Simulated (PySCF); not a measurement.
H2GaI (SMILES [GaH2][I]), singlet, geometry from GFN2-xTB (such geometries of metal compounds can be far from the true shape) (core potentials on I); B3LYP/def2-SVP, IEF-PCM(chloroform) run with PySCF.

The PySCF input:
```python
from pyscf import gto, scf, dft, solvent

mol = gto.M(
    atom='''
Ga   -0.81342285   -1.26249753    0.20282962
H    -0.36640752   -2.28285017    1.28436501
H    -2.07074385   -1.49980429   -0.67665344
I     0.52175962    0.80981279   -0.13010245
''',
    basis='def2-svp',
    ecp={'I': 'def2-svp'},
    verbose=4,
)

mf = dft.RKS(mol)
mf.xc = 'b3lyp'
mf = mf.PCM()
mf.with_solvent.method = 'IEF-PCM'
mf.with_solvent.eps = 4.7113
mf.with_solvent.vdw_scale = 1.4
mf.kernel()
mf.analyze()
```

Problem. What does PySCF print? Leave out banner, timings and long lists.

Solution. 
```
PySCF version 2.14.0

[INPUT] verbose = 4
[INPUT] num. atoms = 4
[INPUT] num. electrons = 58
[INPUT] charge = 0
[INPUT] spin (= nelec alpha-beta = 2S) = 0
[INPUT] symmetry False subgroup None
[INPUT] Mole.unit = angstrom
[INPUT] Symbol           X                Y                Z      unit          X                Y                Z       unit  Magmom
[INPUT]  1 Ga    -0.813422850000  -1.262497530000   0.202829620000 AA   -1.537146409963  -2.385774564640   0.383292431750 Bohr   0.0
[INPUT]  2 H     -0.366407520000  -2.282850170000   1.284365010000 AA   -0.692409862781  -4.313961604717   2.427098112874 Bohr   0.0
[INPUT]  3 H     -2.070743850000  -1.499804290000  -0.676653440000 AA   -3.913138750627  -2.834219348548  -1.278689682845 Bohr   0.0
[INPUT]  4 I      0.521759620000   0.809812790000  -0.130102450000 AA    0.985982784657   1.530324385270  -0.245857998635 Bohr   0.0

nuclear repulsion = 193.718344407537
number of shells = 28
number of NR pGTOs = 149
number of NR cGTOs = 68
basis = def2-svp
ecp = {'I': 'def2-svp'}

******** <class 'pyscf.solvent._attach_solvent.PCMRKS'> ********
method = PCMRKS
initial guess = minao
damping factor = 0
level_shift factor = 0
DIIS = <class 'pyscf.scf.diis.CDIIS'>
diis_start_cycle = 1
diis_space = 8
diis_damp = 0
SCF conv_tol = 1e-09
SCF conv_tol_grad = None
SCF max_cycles = 50
direct_scf = True
direct_scf_tol = 1e-13
XC library pyscf.dft.libxc version 7.1.2
    S. Lehtola, C. Steigemann, M. J. T. Oliveira, and M. A. L. Marques,  SoftwareX 7, 1–5 (2018)
XC functionals = b3lyp
    P. J. Stephens, F. J. Devlin, C. F. Chabalowski, and M. J. Frisch,  J. Phys. Chem. 98, 11623 (1994)
radial grids:
    Treutler-Ahlrichs [JCP 102, 346 (1995); DOI:10.1063/1.469408] (M4) radial grids

becke partition: Becke, JCP 88, 2547 (1988); DOI:10.1063/1.454033
pruning grids: <function nwchem_prune>
grids dens level: 3
symmetrized grids: False
atomic radii adjust function: <function treutler_atomic_radii_adjust>
small_rho_cutoff = 0
******** <class 'pyscf.solvent.pcm.PCM'> (In testing) ********

WARN: PCM is an experimental feature. It is still in testing.
Features and APIs may be changed in the future.

lebedev_order = 29 (302 grids per sphere)
eps = 4.7113
frozen = False
Set gradient conv threshold to 3.16228e-05
Initial guess from minao.
tot grids = 62480
PCM E_diel = -0.209555133369734
Solvent Energy = -0.209555133369734
init E= -2192.22637831094
  HOMO = -0.417438237762511  LUMO = -0.325569629116642  gap/eV = 2.49987
PCM E_diel = -0.0379541261390848
Solvent Energy = -0.0379541261390848
cycle= 1 E= -2221.97315610119  delta_E= -29.7  |g|= 3.04  |ddm|= 8.65
  HOMO = -0.0091950346983329  LUMO = 0.0300962245589851  gap/eV = 1.06917
PCM E_diel = -0.822313285460411
Solvent Energy = -0.822313285460411
cycle= 2 E= -2218.99592139291  delta_E= 2.98  |g|= 3.24  |ddm|= 11.5
  HOMO = -0.157114535038765  LUMO = -0.0134596525009215  gap/eV = 3.90905
PCM E_diel = -0.0339919287005881
Solvent Energy = -0.0339919287005881
cycle= 3 E= -2223.27436863616  delta_E= -4.28  |g|= 1.09  |ddm|= 9.85
  HOMO = -0.286877444491999  LUMO = -0.0931870804900357  gap/eV = 5.27058
PCM E_diel = -0.00246670816255936
Solvent Energy = -0.00246670816255936
cycle= 4 E= -2223.66368271222  delta_E= -0.389  |g|= 0.432  |ddm|= 1.74
  HOMO = -0.236430345672391  LUMO = -0.0816883197277392  gap/eV = 4.21075
PCM E_diel = -0.00103043221511686
Solvent Energy = -0.00103043221511686
cycle= 5 E= -2223.67973504244  delta_E= -0.0161  |g|= 0.196  |ddm|= 0.57
  HOMO = -0.262413614891641  LUMO = -0.0732614131738316  gap/eV = 5.14709
PCM E_diel = -0.00175585993571643
Solvent Energy = -0.00175585993571643
cycle= 6 E= -2223.68933858829  delta_E= -0.0096  |g|= 0.0235  |ddm|= 0.265
  HOMO = -0.264311658605112  LUMO = -0.0747787458003025  gap/eV = 5.15745
PCM E_diel = -0.00160034277589551
Solvent Energy = -0.00160034277589551
cycle= 7 E= -2223.68951830587  delta_E= -0.00018  |g|= 0.00809  |ddm|= 0.0385
  HOMO = -0.264813546336097  LUMO = -0.0738617774000976  gap/eV = 5.19606
PCM E_diel = -0.00169164101461393
Solvent Energy = -0.00169164101461393
cycle= 8 E= -2223.6895489531  delta_E= -3.06e-05  |g|= 0.00076  |ddm|= 0.0155
  HOMO = -0.264738297611078  LUMO = -0.0739359367920819  gap/eV = 5.19200
PCM E_diel = -0.00168742240037718
Solvent Energy = -0.00168742240037718
cycle= 9 E= -2223.6895491532  delta_E= -2e-07  |g|= 0.000126  |ddm|= 0.00135
  HOMO = -0.264719729582491  LUMO = -0.0739389737022542  gap/eV = 5.19141
PCM E_diel = -0.00168650904985364
Solvent Energy = -0.00168650904985364
cycle= 10 E= -2223.68954915993  delta_E= -6.73e-09  |g|= 1.52e-05  |ddm|= 0.000249
  HOMO = -0.264721768936575  LUMO = -0.073938259881733  gap/eV = 5.19148
PCM E_diel = -0.00168670238024966
Solvent Energy = -0.00168670238024966
cycle= 11 E= -2223.6895491601  delta_E= -1.69e-10  |g|= 1.41e-06  |ddm|= 3.69e-05
  HOMO = -0.264721223459876  LUMO = -0.0739382635873577  gap/eV = 5.19147
PCM E_diel = -0.00168668559696602
Solvent Energy = -0.00168668559696602
Extra cycle  E= -2223.68954916008  delta_E= 1.23e-11  |g|= 1.36e-06  |ddm|= 6.24e-06
converged SCF energy = -2223.68954916008
**** SCF Summaries ****
Total Energy =                       -2223.689549160083970
Nuclear Repulsion Energy =             193.718344407536705
One-electron Energy =                -3588.726412127996809
Two-electron Energy =                 1171.320205245973284
Two-electron Coulomb Energy =         1269.497601134394017
DFT Exchange-Correlation Energy =      -98.177395888420634
HOMO-LUMO gap [eV] =                     5.191468767129269
**** MO energy ****
MO #1   energy= -372.553998342815  occ= 2
MO #2   energy= -45.9387498601465  occ= 2
MO #3   energy= -40.7052038863222  occ= 2
MO #4   energy= -40.702166059845   occ= 2
MO #5   energy= -40.7009094408266  occ= 2
MO #6   energy= -6.83747285573922  occ= 2
MO #7   energy= -5.5274072939827   occ= 2
MO #8   energy= -4.86014614151597  occ= 2
MO #9   energy= -4.85294184956037  occ= 2
MO #10  energy= -4.85073031767697  occ= 2
MO #11  energy= -3.81806998948941  occ= 2
MO #12  energy= -3.81052936200298  occ= 2
MO #13  energy= -3.8063314955837   occ= 2
MO #14  energy= -1.90888514483966  occ= 2
MO #15  energy= -1.90673200993045  occ= 2
MO #16  energy= -1.90489690891759  occ= 2
MO #17  energy= -1.89865140044941  occ= 2
MO #18  energy= -1.89854024822022  occ= 2
MO #19  energy= -0.869603135228706 occ= 2
MO #20  energy= -0.866300236056399 occ= 2
MO #21  energy= -0.862358629203945 occ= 2
MO #22  energy= -0.861098369141982 occ= 2
MO #23  energy= -0.860365570076181 occ= 2
MO #24  energy= -0.69092274795586  occ= 2
MO #25  energy= -0.45984708374143  occ= 2
MO #26  energy= -0.330202644845437 occ= 2
MO #27  energy= -0.319262363472242 occ= 2
MO #28  energy= -0.279350010521165 occ= 2
MO #29  energy= -0.264721223459876 occ= 2
MO #30  energy= -0.0739382635873577 occ= 0
MO #31  energy= -0.0228085433122225 occ= 0
MO #32  energy= 0.0589895142831182 occ= 0
MO #33  energy= 0.0869595860546743 occ= 0
MO #34  energy= 0.0925772394690336 occ= 0
MO #35  energy= 0.203979858937303  occ= 0
MO #36  energy= 0.224806919049586  occ= 0
MO #37  energy= 0.252760567817575  occ= 0
Dipole moment(X, Y, Z, Debye): -0.78904, -1.22442,  0.19672
```
